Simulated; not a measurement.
Saddle point of C2H10AlN, closed shell (C₂H₇Al ([CH3][AlH][CH3]) + NH₃ → C₂H₈AlN ([CH3][Al]([CH3])[NH2]) + H₂; bonds formed: H2–H5; dative contacts that become bonds: Al1–N6; bonds broken: Al1–H2, H5–N6), PBE0-D4/def2-TZVP structure:

```
14
angstrom
Al 0.0969 0.0713 -0.0196
H 0.2835 1.7054 0.7820
C -0.1909 0.3817 -1.9262
C 1.4451 -1.1177 0.7439
H -0.5924 1.3054 1.0955
N -1.4830 0.2363 1.0425
H 0.7315 0.6898 -2.4286
H -0.9378 1.1588 -2.1152
H -0.5359 -0.5302 -2.4269
H 1.5106 -1.0304 1.8327
H 2.4418 -0.9114 0.3414
H 1.2205 -2.1656 0.5146
H -2.3849 0.4598 0.6460
H -1.6049 -0.2536 1.9176
```

Energies are electronic, without zero-point energy. Barriers and step energies count from the start structure reached by relaxing down the imaginary mode; all methods use the PBE0-D4 structures, on which another method's saddle can fall below an end. Basis: def2-TZVPP, with def2-QZVPP for the basis limit; cores frozen in the correlated methods. B3LYP uses VWN-RPA correlation. Extrapolation: Hartree–Fock as exp(−7.88 √X), correlation as X^−2.97.

```json
{"method": "SPW92", "barrier (kJ/mol)": "?", "step energy (kJ/mol)": "40.4"}
{"method": "PBE-D4", "barrier (kJ/mol)": "95.4", "step energy (kJ/mol)": "27.2"}
{"method": "BLYP-D4", "barrier (kJ/mol)": "?", "step energy (kJ/mol)": "17.0"}
{"method": "r2SCAN-D4", "barrier (kJ/mol)": "102.5", "step energy (kJ/mol)": "28.6"}
{"method": "B97M-V", "barrier (kJ/mol)": "119.3", "step energy (kJ/mol)": "41.2"}
{"method": "PBE0-D4", "barrier (kJ/mol)": "110.0", "step energy (kJ/mol)": "35.0"}
{"method": "B3LYP-D4", "barrier (kJ/mol)": "?", "step energy (kJ/mol)": "24.4"}
{"method": "r2SCAN0-D4", "barrier (kJ/mol)": "113.9", "step energy (kJ/mol)": "34.0"}
{"method": "BHLYP-D4", "barrier (kJ/mol)": "130.7", "step energy (kJ/mol)": "32.8"}
{"method": "CAM-B3LYP-D4", "barrier (kJ/mol)": "118.0", "step energy (kJ/mol)": "29.0"}
{"method": "wB97X-V", "barrier (kJ/mol)": "122.8", "step energy (kJ/mol)": "32.6"}
{"method": "wB97M-V", "barrier (kJ/mol)": "120.9", "step energy (kJ/mol)": "28.7"}
{"method": "B2PLYP", "barrier (kJ/mol)": "117.8", "step energy (kJ/mol)": "24.7"}
{"method": "PBE-QIDH", "barrier (kJ/mol)": "120.7", "step energy (kJ/mol)": "36.0"}
{"method": "RPA on PBE", "barrier (kJ/mol)": "126.2", "step energy (kJ/mol)": "31.7"}
{"method": "HF", "barrier (kJ/mol)": "165.5", "step energy (kJ/mol)": "37.2"}
{"method": "MP2", "barrier (kJ/mol)": "119.9", "step energy (kJ/mol)": "25.4"}
{"method": "CCSD", "barrier (kJ/mol)": "132.8", "step energy (kJ/mol)": "33.1"}
{"method": "CCSD(T)", "barrier (kJ/mol)": "126.3", "step energy (kJ/mol)": "31.5"}
```

Q: Fill in the withheld barriers. (Judge from chemistry; the value comes from the calculation.)

A: By the calculation: B3LYP-D4 113.0; BLYP-D4 102.0; SPW92 81.1 kJ/mol. Each is the energy of the saddle less that of the start structure, by the same method.

For comparison, the barrier by CCSD(T) at an estimated basis limit (MP2 extrapolated from triple and quadruple zeta, plus CCSD(T) − MP2 in triple zeta) is 122.4 kJ/mol.

T1 diagnostic: at most 0.011.

The step is the kind of exchange with an N–H group that builds nitride films in atomic layer and chemical vapour deposition.

Labels in which every atom is bracketed show which atoms are joined, not bond orders.

For scale, one of the runs: CCSD(T)/def2-TZVPP, 275 basis functions, launched by `dft run in.yaml --threads 4 --pin off --events-out ev --progress --plain --max-ram 9574MiB`. Hardware: 4 CPU threads of an Arm Neoverse V1, shared host. Wall time 2.8 min; peak host memory 7.4 GiB.
